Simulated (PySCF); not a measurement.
Geometry (Å), X unknown:
| atom | x | y | z |
| --- | --- | --- | --- |
| X1 | 1.25 | 2.07 | 0.77 |
| H2 | 2.99 | 2.11 | 0.82 |
| H3 | 0.38 | 3.57 | 0.69 |
| C4 | 0.16 | 0.18 | 0.76 |
| C5 | -0.20 | -0.30 | -0.64 |
| C6 | -0.97 | -1.61 | -0.65 |
| H7 | -0.75 | 0.32 | 1.36 |
| H8 | 0.77 | -0.58 | 1.28 |
| H9 | 0.72 | -0.42 | -1.25 |
| H10 | -0.79 | 0.47 | -1.17 |
| H11 | -1.92 | -1.51 | -0.10 |
| H12 | -1.21 | -1.94 | -1.67 |
| H13 | -0.40 | -2.41 | -0.17 |

Total charge 0, multiplicity 1, PBE0-D3(BJ)/def2-SVP geometry.

GIAO shieldings of the other atoms, PBE0, x2c-TZVPall-2c with free s on X and pcSseg-1 elsewhere, two-component X2C with screened spin–orbit coupling, gas phase (PySCF).

```tsv
atoms	spin-free (ppm)	with spin–orbit (ppm)
C4	162.7	156.2
C5	163.8	163.8
C6	162.2	162.6
H2/H3	24.77	20.00
H7/H8	30.15	30.13
H9/H10	29.88	29.95
H11/H12/H13	30.18	30.17
```

The difference holds spin–orbit coupling.

What is X, and roughly what is its own shielding with spin–orbit coupling?

## Answers

X is indium (In); σ = 3166 ppm at X1. The compound is InH2(nPr), C$_{3}$H$_{9}$In.

Time and hardware: of two timed runs behind this (inputs of 13 atoms), the shorter took 32 s of wall time and the longer 97 s, on one thread of Arm Neoverse V2. The hosts were shared with other jobs.
